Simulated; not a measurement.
Ligand exchange: C4H10 + GaH(SH)2 → C3H8S + GaH(CH3)(SH)

Species: C4H10 `CC(C)C`, singlet; GaH(SH)2, singlet; C3H8S (2-propanethiol) `CC(C)S`, singlet; GaH(CH3)(SH), singlet. The partners trade CH3 for SH: C–CH3 and Ga–SH bonds give way to C–SH and Ga–CH3.

Shapes, held fixed at every level: PBE0-D4/def2-TZVP. Flexible molecules stand in one conformer, not always the lowest. Programs: an electronic-structure code. The zero-point and thermal change to 298 K, harmonic and unscaled (PBE0-D4/def2-TZVP), is -4.9 kJ/mol.

Problem. Estimate ΔH(298 K) of this reaction.

Solution. The highest level, CCSD(T)/def2-TZVPP, gives ΔH(298 K) = +101.8 kJ/mol; the levels span +98.0 to +113.4. The column of differences is taken from that level and isn't an error. No measured value is set beside it here. Relativity is left out for Ga. Outer-core shells of Ga are correlated, in sets that cover them unevenly.

| level | kind | ΔH(298 K) (kJ/mol) | less CCSD(T)/def2-TZVPP |
| --- | --- | --- | --- |
| HF/def2-TZVPP | Hartree–Fock | +113.4 | +11.6 |
| SPW92/def2-TZVPP | LDA | +98.9 | -2.9 |
| PBE-D4/def2-TZVPP | GGA | +98.0 | -3.8 |
| PBE0-D4/def2-TZVPP | global hybrid | +102.2 | +0.4 |
| wB97M-V/def2-TZVPP | range-separated hybrid | +99.8 | -2.0 |
| MP2/def2-TZVPP | perturbation theory | +100.9 | -0.9 |
| CCSD/def2-TZVPP | coupled cluster or CI | +103.3 | +1.5 |
| CCSD(T)/def2-TZVPP | coupled cluster or CI | +101.8 | 0.0 |

Cost: 24 timed runs behind this (inputs of 6 to 14 atoms) needed 0.85 s to 2 min of wall time each (median 4.3 s), on 2 to 4 threads of Intel Xeon 6975P-C (where recorded), plus one NVIDIA H100 GPU for one of the runs. Some hosts and some GPUs were shared, so the times are rough. The program was a development build.
